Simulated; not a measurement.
Frontier orbitals of C2H6BN.

Z-matrix (Å, degrees):
```
N
B 1 1.600
C 1 1.477 2 59.0
H 1 1.019 2 123.1 3 105.0
H 1 1.011 2 117.9 3 -105.0
C 2 1.575 1 89.7 3 -50.6
H 2 1.187 1 125.2 3 135.6
H 3 1.080 1 121.9 2 -148.0
H 6 1.096 2 124.0 1 -56.0
H 6 1.086 2 117.0 1 153.7
```

Charge 0, multiplicity 1. The bonds changed during the relaxation, so this is another structure than the one it started from. The structure was optimised at the PBE0-D4/def2-TZVP level. It is one conformer, not always the lowest. Basis def2-TZVPP.

```json
{"functional": "LDA (SPW92)", "HOMO (eV)": "-5.28", "LUMO (eV)": "-0.28", "gap (eV)": "5.00"}
{"functional": "PBE", "HOMO (eV)": "-5.15", "LUMO (eV)": "-0.21", "gap (eV)": "4.94"}
{"functional": "B97M-V", "HOMO (eV)": "-5.39", "LUMO (eV)": "0.02", "gap (eV)": "5.41"}
{"functional": "PBE0", "HOMO (eV)": "-6.30", "LUMO (eV)": "0.64", "gap (eV)": "6.94"}
{"functional": "r2SCANh", "HOMO (eV)": "-5.75", "LUMO (eV)": "0.80", "gap (eV)": "6.55"}
{"functional": "BHLYP", "HOMO (eV)": "-7.38", "LUMO (eV)": "1.24", "gap (eV)": "8.62"}
{"functional": "CAM-B3LYP", "HOMO (eV)": "-7.66", "LUMO (eV)": "1.39", "gap (eV)": "9.05"}
{"functional": "ωB97M-V", "HOMO (eV)": "-8.55", "LUMO (eV)": "2.01", "gap (eV)": "10.56"}
{"functional": "HF", "HOMO (eV)": "-8.99", "LUMO (eV)": "3.17", "gap (eV)": "12.16"}
```

Against PBE, PBE0 changes HOMO and LUMO by −1.15 and +0.85 eV, ωB97M-V by −3.40 and +2.21 eV. A gap of 4.94 eV thus becomes 10.55 eV for the same molecule, so an orbital gap means little without its functional. A positive LUMO is unbound and depends on the basis.

Wall times of runs on this molecule (10 atoms): PBE0-D4/def2-TZVPP single point, 7.5 s; B97M-V/def2-TZVPP single point, 19 s; wB97M-V/def2-TZVPP single point, 28 s; PBE0-D4/def2-TZVP relaxation, 65 s; PBE0-D4/def2-TZVP vibrational analysis, 4.3 min. They ran on 2 threads of Intel Xeon at 2.5 GHz. The hosts were shared, so the times are rough. The program was a development build.
